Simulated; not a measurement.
Consider the ligand exchange at the Si–C bond: `BC(=C)C[SiH3]` + `N[SiH](N)Cl` → `N[SiH](Cl)N[SiH3]` + `BC(=C)C`.

Program: an electronic-structure code. Geometries: PBE0-D4/def2-TZVP. ΔE: electronic, gas phase. CCSD(T)/CBS adds triple-zeta CCSD(T) − MP2 to the extrapolated MP2 energy (def2 sets, frozen cores). Functionals use def2-TZVPP. One conformer a species, not always the lowest.

CCSD(T)/CBS gives -57.1 kJ/mol.

**Question.** Another level gave -48.2 kJ/mol. Which?
A. ωB97M-V/def2-TZVPP
B. SCS-MP2/def2-TZVPP
C. PBE-D4/def2-TZVPP
D. HF/def2-TZVPP

**Answer.** C. PBE-D4 -48.2, ωB97M-V -56.4, HF/def2-TZVPP -68.4, SCS-MP2/def2-TZVPP -60.6 kJ/mol.

Largest T1 diagnostic among the species: 0.011.

From PBE to PBE0 (25 % exact exchange), in def2-TZVPP and without D4, ΔE moves by −3.5 kJ/mol. In def2-TZVPP, CCSD(T) changes the Hartree–Fock value by +11.0 kJ/mol (the triples alone add +1.6 kJ/mol) and MP2 changes it by +10.8 kJ/mol.

CCSD(T)/CBS has its own doubt, a few kJ/mol and more with outer-core shells, so smaller differences from it don't rank the levels.

Wall times of runs on species here: PBE0-D4/def2-TZVP vibrational analysis (3 runs), 2 to 3.2 min each. They ran on 2 to 4 threads of Arm Neoverse V2 or Intel Xeon 6975P-C (where recorded). Some shared hosts; development build.
